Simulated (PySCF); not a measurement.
# Ionisation energy of Db⁹²⁺ by level of theory

Db⁹²⁺ [Ne] 3s2 3p1 (2P) → Db⁹³⁺ [Ne] 3s2 (1S), as a difference of total energies. Calculation: PySCF 2.14, in an even-tempered Gaussian basis (19 s from 37 bohr⁻², ratio 2.2; 15 p from 48 bohr⁻², ratio 2.2; 5 d from 180 bohr⁻², ratio 2.4; 4 f from 270 bohr⁻², ratio 2.4; 4 g from 400 bohr⁻², ratio 2.4); the spin-free X2C one-electron Hamiltonian (Gaussian nucleus). Correlated levels: outer shells: 1s2 frozen; virtual orbitals above 40 to 60 times the deepest correlated orbital energy dropped. The calculations carry no spin-orbit coupling.

```
                method  ionisation energy (eV)
                   UHF                 14880.6
                   LDA                 14880.7
                   PBE                 14884.4
                  PBE0                 14883.8
                r2SCAN                 14884.2
                   M06                 14881.6
                PBEsol                 14882.1
    MP2 (outer shells)                 14881.6
SCS-MP2 (outer shells)                 14881.6
```

A first-order spin-orbit estimate (lowest level to lowest level, LS coupling) adds 1179.2 eV.

Breit and QED terms and the two-electron picture change are absent.

First order in ζ underestimates the shift of j = l − 1/2 levels at high Z.

For comparison: 16400 ± 400 eV (theoretical estimate listed by NIST; NIST Atomic Spectra Database, ionization energies).
